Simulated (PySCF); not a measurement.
PySCF job for Al(H)2(nPr) (C₃H₉Al), SMILES CC[CH2][AlH2], r2SCAN/def2-TZVP. Geometry optimised at B3LYP-D3(BJ)/def2-SVP. The structure was generated by enumeration; whether it is a known compound was not checked. Other conformers were not sampled.

```python
import numpy as np
from pyscf import gto, scf, dft, lo
from pyscf.data import radii
from pyscf.prop.polarizability import rks as pol

mol = gto.M(
    atom='''
    Al    0.07878121    1.94420045   -0.00000000
    H    -0.97809697    3.13273774   -0.00000000
    H     1.63201509    2.28941326   -0.00000000
    C    -0.55332836    0.08199588    0.00000000
    C     0.50557992   -1.03250675    0.00000000
    C    -0.08726179   -2.44262325   -0.00000000
    H    -1.22938394   -0.03726184    0.87148833
    H    -1.22938394   -0.03726183   -0.87148834
    H     1.16764198   -0.91757440    0.87730346
    H     1.16764198   -0.91757440   -0.87730346
    H    -0.72075773   -2.60540776   -0.88819830
    H     0.69698700   -3.21746416    0.00000000
    H    -0.72075773   -2.60540776    0.88819831
    ''',
    basis='def2-TZVP',
    charge=0,
    spin=0,
    symmetry=True,
    max_memory=1600,
    verbose=4,
)
mf = dft.RKS(mol, xc='r2scan').density_fit(auxbasis='def2-universal-jkfit')
mf.grids.level = 4
mf.conv_tol = 1e-10
mf.max_cycle = 100
mf.kernel()
mf.analyze()

# [left out here: the lines that compute and print the populations, bond orders and multipoles]
```

It prints:

```
[...]
MO #121 (A" #41), energy= 2.36757308555853 occ= 0
MO #122 (A' #81), energy= 2.37499543569915 occ= 0
MO #123 (A' #82), energy= 2.40287157943644 occ= 0
MO #124 (A' #83), energy= 2.43394529971335 occ= 0
MO #125 (A' #84), energy= 2.47800678860731 occ= 0
MO #126 (A' #85), energy= 2.48875144542161 occ= 0
MO #127 (A" #42), energy= 2.5096149395783 occ= 0
MO #128 (A' #86), energy= 2.58777323955301 occ= 0
MO #129 (A" #43), energy= 2.59742181576892 occ= 0
MO #130 (A" #44), energy= 2.60392403153708 occ= 0
MO #131 (A' #87), energy= 2.64034346520866 occ= 0
MO #132 (A" #45), energy= 2.66378157366978 occ= 0
MO #133 (A" #46), energy= 2.72612848940157 occ= 0
MO #134 (A' #88), energy= 2.73108755384885 occ= 0
MO #135 (A' #89), energy= 2.74925749679424 occ= 0
MO #136 (A" #47), energy= 2.74960350110172 occ= 0
MO #137 (A' #90), energy= 2.78672824870615 occ= 0
MO #138 (A' #91), energy= 2.83853504527053 occ= 0
MO #139 (A' #92), energy= 2.86151796104229 occ= 0
MO #140 (A' #93), energy= 2.90470504184541 occ= 0
MO #141 (A' #94), energy= 2.96177817026578 occ= 0
MO #142 (A' #95), energy= 3.0513139552423 occ= 0
MO #143 (A" #48), energy= 3.11023638587789 occ= 0
MO #144 (A' #96), energy= 3.13891589723411 occ= 0
MO #145 (A' #97), energy= 3.15557501003527 occ= 0
MO #146 (A" #49), energy= 3.19071842852603 occ= 0
MO #147 (A' #98), energy= 3.26339520906341 occ= 0
MO #148 (A" #50), energy= 3.28490377170787 occ= 0
MO #149 (A' #99), energy= 3.29539570940899 occ= 0
MO #150 (A" #51), energy= 3.31422826065511 occ= 0
MO #151 (A' #100), energy= 3.35287582612773 occ= 0
MO #152 (A' #101), energy= 3.39980968522437 occ= 0
MO #153 (A" #52), energy= 3.40847899242036 occ= 0
MO #154 (A' #102), energy= 3.44451517873533 occ= 0
MO #155 (A" #53), energy= 3.4651840145241 occ= 0
MO #156 (A" #54), energy= 3.56274057385706 occ= 0
MO #157 (A' #103), energy= 3.59469936368285 occ= 0
MO #158 (A" #55), energy= 3.60752964773936 occ= 0
MO #159 (A" #56), energy= 3.64801641305019 occ= 0
MO #160 (A' #104), energy= 3.66434748194587 occ= 0
MO #161 (A' #105), energy= 3.79521108486881 occ= 0
MO #162 (A" #57), energy= 3.86850645682358 occ= 0
MO #163 (A' #106), energy= 3.87890482690371 occ= 0
MO #164 (A" #58), energy= 3.97697889682397 occ= 0
MO #165 (A" #59), energy= 4.03298129446556 occ= 0
MO #166 (A' #107), energy= 4.07863055540342 occ= 0
MO #167 (A' #108), energy= 4.14356642356536 occ= 0
MO #168 (A' #109), energy= 4.18094505001828 occ= 0
MO #169 (A' #110), energy= 4.33413011339462 occ= 0
MO #170 (A" #60), energy= 4.4010696906217 occ= 0
MO #171 (A' #111), energy= 4.44027983321012 occ= 0
MO #172 (A" #61), energy= 4.56037511019069 occ= 0
MO #173 (A" #62), energy= 4.64237099610619 occ= 0
MO #174 (A' #112), energy= 4.67290807843114 occ= 0
MO #175 (A' #113), energy= 4.70252590863544 occ= 0
MO #176 (A' #114), energy= 4.92830864720034 occ= 0
MO #177 (A' #115), energy= 4.94736272862038 occ= 0
MO #178 (A' #116), energy= 7.64998029508875 occ= 0
MO #179 (A" #63), energy= 9.25021049130842 occ= 0
MO #180 (A' #117), energy= 9.3218658876423 occ= 0
MO #181 (A' #118), energy= 9.54569160357542 occ= 0
MO #182 (A' #119), energy= 22.261158484032 occ= 0
MO #183 (A' #120), energy= 22.3182622375583 occ= 0
MO #184 (A' #121), energy= 22.4069239008259 occ= 0
 ** Mulliken pop on meta-lowdin orthogonal AOs  **
 ** Mulliken pop  **
pop of  0 Al 1s           1.99997
pop of  0 Al 2s           1.99963
pop of  0 Al 3s           0.98760
pop of  0 Al 4s           0.00344
pop of  0 Al 5s           0.00012
pop of  0 Al 2px          1.99987
pop of  0 Al 2py          1.99987
pop of  0 Al 2pz          1.99980
pop of  0 Al 3px          0.73080
pop of  0 Al 3py          0.61356
pop of  0 Al 3pz          0.04810
pop of  0 Al 4px          0.00761
pop of  0 Al 4py          0.00789
pop of  0 Al 4pz          0.00083
pop of  0 Al 5px          0.00069
pop of  0 Al 5py          0.00056
pop of  0 Al 5pz          0.00015
pop of  0 Al 6px          0.00012
pop of  0 Al 6py          0.00020
pop of  0 Al 6pz          0.00002
pop of  0 Al 3dxy         0.00643
pop of  0 Al 3dyz         0.00078
pop of  0 Al 3dz^2        0.00201
pop of  0 Al 3dxz         0.00061
pop of  0 Al 3dx2-y2      0.00668
pop of  0 Al 4dxy         0.00144
pop of  0 Al 4dyz         0.00029
pop of  0 Al 4dz^2        0.00027
pop of  0 Al 4dxz         0.00002
pop of  0 Al 4dx2-y2      0.00075
pop of  0 Al 4f-3         0.00021
pop of  0 Al 4f-2         0.00010
pop of  0 Al 4f-1         0.00006
pop of  0 Al 4f+0         0.00001
pop of  0 Al 4f+1         0.00005
pop of  0 Al 4f+2         0.00002
pop of  0 Al 4f+3         0.00031
pop of  1 H 1s            1.15131
pop of  1 H 2s            0.00085
pop of  1 H 3s            0.00085
pop of  1 H 2px           0.00129
pop of  1 H 2py           0.00160
pop of  1 H 2pz           0.00000
pop of  2 H 1s            1.15311
pop of  2 H 2s            0.00086
pop of  2 H 3s            0.00087
pop of  2 H 2px           0.00276
pop of  2 H 2py           0.00015
pop of  2 H 2pz           0.00001
pop of  3 C 1s            1.99991
pop of  3 C 2s            1.08085
pop of  3 C 3s            0.00101
pop of  3 C 4s            0.00241
pop of  3 C 5s            0.00023
pop of  3 C 2px           1.09865
pop of  3 C 2py           1.21439
pop of  3 C 2pz           1.09699
pop of  3 C 3px           0.00206
pop of  3 C 3py           0.00191
pop of  3 C 3pz           0.00062
pop of  3 C 4px           0.00036
pop of  3 C 4py           0.00077
pop of  3 C 4pz           0.00015
pop of  3 C 3dxy          0.00045
pop of  3 C 3dyz          0.00010
pop of  3 C 3dz^2         0.00041
pop of  3 C 3dxz          0.00094
pop of  3 C 3dx2-y2       0.00067
pop of  3 C 4dxy          0.00034
pop of  3 C 4dyz          0.00022
pop of  3 C 4dz^2         0.00012
pop of  3 C 4dxz          0.00036
pop of  3 C 4dx2-y2       0.00040
pop of  3 C 4f-3          0.00020
pop of  3 C 4f-2          0.00002
pop of  3 C 4f-1          0.00003
pop of  3 C 4f+0          0.00002
pop of  3 C 4f+1          0.00101
pop of  3 C 4f+2          0.00007
pop of  3 C 4f+3          0.00034
pop of  4 C 1s            1.99991
pop of  4 C 2s            1.01265
pop of  4 C 3s            0.00196
pop of  4 C 4s            0.00048
pop of  4 C 5s            0.00002
pop of  4 C 2px           1.04826
pop of  4 C 2py           0.98664
pop of  4 C 2pz           1.10750
pop of  4 C 3px           0.00202
pop of  4 C 3py           0.00166
pop of  4 C 3pz           0.00181
pop of  4 C 4px           0.00042
pop of  4 C 4py           0.00035
pop of  4 C 4pz           0.00027
pop of  4 C 3dxy          0.00083
pop of  4 C 3dyz          0.00018
pop of  4 C 3dz^2         0.00071
pop of  4 C 3dxz          0.00114
pop of  4 C 3dx2-y2       0.00070
pop of  4 C 4dxy          0.00019
pop of  4 C 4dyz          0.00012
pop of  4 C 4dz^2         0.00015
pop of  4 C 4dxz          0.00032
pop of  4 C 4dx2-y2       0.00026
pop of  4 C 4f-3          0.00016
pop of  4 C 4f-2          0.00002
pop of  4 C 4f-1          0.00005
pop of  4 C 4f+0          0.00002
pop of  4 C 4f+1          0.00105
pop of  4 C 4f+2          0.00008
pop of  4 C 4f+3          0.00039
pop of  5 C 1s            1.99991
pop of  5 C 2s            1.04582
pop of  5 C 3s            0.00223
pop of  5 C 4s            0.00095
pop of  5 C 5s            0.00002
pop of  5 C 2px           1.10834
pop of  5 C 2py           1.04360
pop of  5 C 2pz           1.12185
pop of  5 C 3px           0.00197
pop of  5 C 3py           0.00222
pop of  5 C 3pz           0.00176
pop of  5 C 4px           0.00024
pop of  5 C 4py           0.00031
pop of  5 C 4pz           0.00024
pop of  5 C 3dxy          0.00101
pop of  5 C 3dyz          0.00010
pop of  5 C 3dz^2         0.00075
pop of  5 C 3dxz          0.00109
pop of  5 C 3dx2-y2       0.00054
pop of  5 C 4dxy          0.00025
pop of  5 C 4dyz          0.00012
pop of  5 C 4dz^2         0.00013
pop of  5 C 4dxz          0.00023
pop of  5 C 4dx2-y2       0.00010
pop of  5 C 4f-3          0.00028
pop of  5 C 4f-2          0.00002
pop of  5 C 4f-1          0.00006
pop of  5 C 4f+0          0.00001
pop of  5 C 4f+1          0.00122
pop of  5 C 4f+2          0.00005
pop of  5 C 4f+3          0.00045
pop of  6 H 1s            0.87883
pop of  6 H 2s            0.00319
pop of  6 H 3s            0.00192
pop of  6 H 2px           0.00036
pop of  6 H 2py           0.00031
pop of  6 H 2pz           0.00038
pop of  7 H 1s            0.87883
pop of  7 H 2s            0.00319
pop of  7 H 3s            0.00192
pop of  7 H 2px           0.00036
pop of  7 H 2py           0.00031
pop of  7 H 2pz           0.00038
pop of  8 H 1s            0.89639
pop of  8 H 2s            0.00365
pop of  8 H 3s            0.00207
pop of  8 H 2px           0.00035
pop of  8 H 2py           0.00014
pop of  8 H 2pz           0.00044
pop of  9 H 1s            0.89639
pop of  9 H 2s            0.00365
pop of  9 H 3s            0.00207
pop of  9 H 2px           0.00035
pop of  9 H 2py           0.00014
pop of  9 H 2pz           0.00044
pop of  10 H 1s           0.88671
pop of  10 H 2s           0.00368
pop of  10 H 3s           0.00205
pop of  10 H 2px          0.00028
pop of  10 H 2py          0.00010
pop of  10 H 2pz          0.00043
pop of  11 H 1s           0.88389
pop of  11 H 2s           0.00385
pop of  11 H 3s           0.00207
pop of  11 H 2px          0.00036
pop of  11 H 2py          0.00039
pop of  11 H 2pz          0.00008
pop of  12 H 1s           0.88671
pop of  12 H 2s           0.00368
pop of  12 H 3s           0.00205
pop of  12 H 2px          0.00028
pop of  12 H 2py          0.00010
pop of  12 H 2pz          0.00043
 [note: PySCF takes these on meta-Lowdin orbitals]
 ** Mulliken atomic charges  **
charge of    0Al =      0.57911
charge of    1H =     -0.15590
charge of    2H =     -0.15776
charge of    3C =     -0.50602
charge of    4C =     -0.17033
charge of    5C =     -0.33586
charge of    6H =      0.11500
charge of    7H =      0.11500
charge of    8H =      0.09696
charge of    9H =      0.09696
charge of   10H =      0.10675
charge of   11H =      0.10937
charge of   12H =      0.10675
Dipole moment(X, Y, Z, Debye): -0.20835, -0.70724,  0.00000
Mulliken charges [ 0.4516 -0.1229 -0.1241 -0.4625 -0.1086 -0.3127  0.1089  0.1089  0.0832
  0.0832  0.0953  0.1043  0.0953] spin [0. 0. 0. 0. 0. 0. 0. 0. 0. 0. 0. 0. 0.]
lowdin charges [ 0.395  -0.1238 -0.1241 -0.4339 -0.3156 -0.3182  0.1516  0.1516  0.1335
  0.1335  0.1168  0.1167  0.1168] spin [0. 0. 0. 0. 0. 0. 0. 0. 0. 0. 0. 0. 0.]
meta_lowdin charges [ 0.5791 -0.1559 -0.1578 -0.506  -0.1703 -0.3359  0.115   0.115   0.097
  0.097   0.1067  0.1094  0.1067] spin [0. 0. 0. 0. 0. 0. 0. 0. 0. 0. 0. 0. 0.]
IAO charges [ 0.7792 -0.2164 -0.2193 -0.6392 -0.2301 -0.4197  0.1426  0.1426  0.1255
  0.1255  0.1354  0.1385  0.1354] spin [0. 0. 0. 0. 0. 0. 0. 0. 0. 0. 0. 0. 0.]
bond order Al1-H2: Mayer 0.941, Wiberg (Lowdin) 0.946
bond order Al1-H3: Mayer 0.939, Wiberg (Lowdin) 0.948
bond order Al1-C4: Mayer 0.967, Wiberg (Lowdin) 1.113
bond order Al1-C5: Mayer 0.023, Wiberg (Lowdin) 0.181
bond order C4-C5: Mayer 0.957, Wiberg (Lowdin) 1.264
bond order C4-C6: Mayer 0.001, Wiberg (Lowdin) 0.150
bond order C5-C6: Mayer 0.966, Wiberg (Lowdin) 1.299
bond order Al1-H7: Mayer 0.028, Wiberg (Lowdin) 0.113
bond order C4-H7: Mayer 0.940, Wiberg (Lowdin) 0.826
bond order Al1-H8: Mayer 0.028, Wiberg (Lowdin) 0.113
bond order C4-H8: Mayer 0.940, Wiberg (Lowdin) 0.826
bond order C5-H9: Mayer 0.968, Wiberg (Lowdin) 0.846
bond order C5-H10: Mayer 0.968, Wiberg (Lowdin) 0.846
bond order C6-H11: Mayer 0.976, Wiberg (Lowdin) 0.908
bond order C6-H12: Mayer 0.975, Wiberg (Lowdin) 0.909
bond order C6-H13: Mayer 0.976, Wiberg (Lowdin) 0.908
dipole / D [-0.2083 -0.7072  0.    ] traceless quadrupole (Buckingham) / D A [[-2.4041 -0.4066  0.    ]
 [-0.4066 -5.7759 -0.    ]
 [ 0.     -0.      8.1801]]
ESP charges [ 0.8268 -0.3109 -0.3154 -0.4161  0.5363 -0.4285  0.041   0.041  -0.1145
 -0.1145  0.0875  0.0799  0.0875]
Isotropic polarizability 66.8541797844
Polarizability anisotropy 23.5784939002
```

The calculation finished and met its thresholds.

Cost: about 4 core-minutes (a rough figure).
